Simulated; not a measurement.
# Which is lower?

Two relaxed structures of C2H4FSi (charge +1), closed shell (PBE0-D4/def2-TZVP; forces vanish, vibrations not checked).

A:

```xyz
8
angstrom
C -0.3362 1.2749 0.0997
C 0.4090 0.3123 -0.4744
Si 0.1045 -1.3222 0.1448
F 0.8680 -2.5514 -0.3985
H -0.2400 2.3163 -0.1959
H -1.0664 1.0709 0.8803
H 1.1349 0.5262 -1.2525
H -0.8737 -1.6270 1.1964
```

B:

```xyz
8
angstrom
C -0.4413 1.3927 0.1846
C 0.1616 -1.3536 0.0911
Si 0.5824 0.2545 -0.6409
F 0.6914 -2.4657 -0.2322
H -0.4576 2.4638 0.0019
H -1.1334 1.0503 0.9497
H 1.5912 0.4146 -1.6931
H -0.5952 -1.4505 0.8756
```

Computed with an electronic-structure code (basis: def2-TZVPP); correlated methods freeze the cores. B3LYP uses VWN-RPA correlation.

Task: Which structure is lower at CCSD(T), and by how much? (To be estimated.)

Result: Computed: A, by 3.634 eV (electronic energy, against the other). By their contacts, A is C₂H₄FSi ([CH2][CH][SiH][F]), total charge +1 and B is C₂H₄FSi ([CH2][SiH][CH][F]), total charge +1.

All methods give the same order:

| method | E(B) − E(A) (eV) |
| --- | --- |
| PBE-D4 | 3.228 |
| r2SCAN-D4 | 3.446 |
| PBE0-D4 | 3.567 |
| B3LYP-D4 | 3.550 |
| wB97M-V | 3.823 |
| HF | 4.249 |
| MP2 | 3.937 |
| CCSD | 3.853 |
| CCSD(T) | 3.634 |

No T1 diagnostic of these runs exceeds 0.024. The restricted Hartree–Fock reference is unstable towards an unrestricted one at one or more of these structures. A large double-excitation amplitude points to some diradical character; no triplet was computed.

Labels in which every atom is bracketed show which atoms are joined, not bond orders.

For scale, one of the runs: CCSD(T)/def2-TZVPP, 191 basis functions, launched by `dft run in.yaml --threads 2 --pin off --events-out ev --progress --plain --max-ram 4352MiB`. Hardware: 2 CPU threads of an AMD EPYC 7B13, shared host. Wall time 43 s; peak host memory 2.1 GiB.
